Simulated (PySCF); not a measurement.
CH2N, charge -1, singlet, at a GFN2-xTB geometry (a state made from the parent by changing its charge) (in this run its highest filled SCF level lies above zero, so its values depend strongly on the basis, on diffuse functions most of all). Base run: PySCF with M062X/cc-pVDZ.

PySCF was given this input:
```python
from pyscf import gto, scf, dft

mol = gto.M(
    atom='''
C    -0.451837    0.100928    0.017908
N     0.720655   -0.160975   -0.028562
H    -1.371375   -0.663514    0.092510
H    -0.962186    1.184769   -0.000023
''',
    basis='cc-pvdz',
    charge=-1,
    spin=0,
    verbose=4,
)

mf = dft.RKS(mol)
mf.xc = 'm062x'
mf.kernel()
```

Variants of this job, named by their change:

| change | ΔE vs base (mEh) | SCF cycles | outcome |
|---|---|---|---|
| base | 0.000 | 9 | converged |
| conv_tol = 1e-4 | 0.000 | 6 | converged |
| solver = newton | 0.000 | - | converged |
| damp = 0.5; diis_start_cycle = 5 | 0.000 | 10 | converged |
| solver = newton; init_guess = 1e | 0.000 | - | converged |
| level_shift = 0.1 (with mf.max_cycle = 100) | 0.000 | 10 | converged |
| level_shift = 0.5 (with mf.max_cycle = 100) | 0.000 | 17 | converged |
| conv_tol = 1e-7 | 0.000 | 8 | converged |
| init_guess = 1e | 0.000 | 15 | converged |
| init_guess = sap | 0.000 | 10 | converged |
| diis = off; damp = 0.6 (with mf.diis_start_cycle = 200; with mf.max_cycle = 150) | 0.000 | 23 | converged |
| conv_tol_grad = 1e-7 | 0.000 | 11 | converged |
| diis = off (with mf.max_cycle = 100) | - | 100 | not converged |
